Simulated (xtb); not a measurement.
C2H5 (SMILES [CH2]C), doublet, from a rough starting geometry.

xtb was given this input:
```
$ xtb mol.xyz --gfn 2 --uhf 1 --opt vtight --json

# file mol.xyz
7

C      0.01878031    -0.55138468    -0.00184966
C     -0.01096721     0.90102360     0.02311388
H      0.98933832    -1.02505239    -0.02110919
H     -0.57311448    -1.01827541     0.90129949
H     -0.53135998    -1.03449572    -0.90289809
H      0.12241250     1.40508228     0.95500771
H      0.07147734     1.46957890    -0.84756674
```

Problem. What does this run give for the dipole moment, total energy at the end of the optimisation?

Solution. 
| Property | Value |
|---|---|
| dipole moment | 0.56 D |
| total energy at the end of the optimisation | -6.7353 Eh |
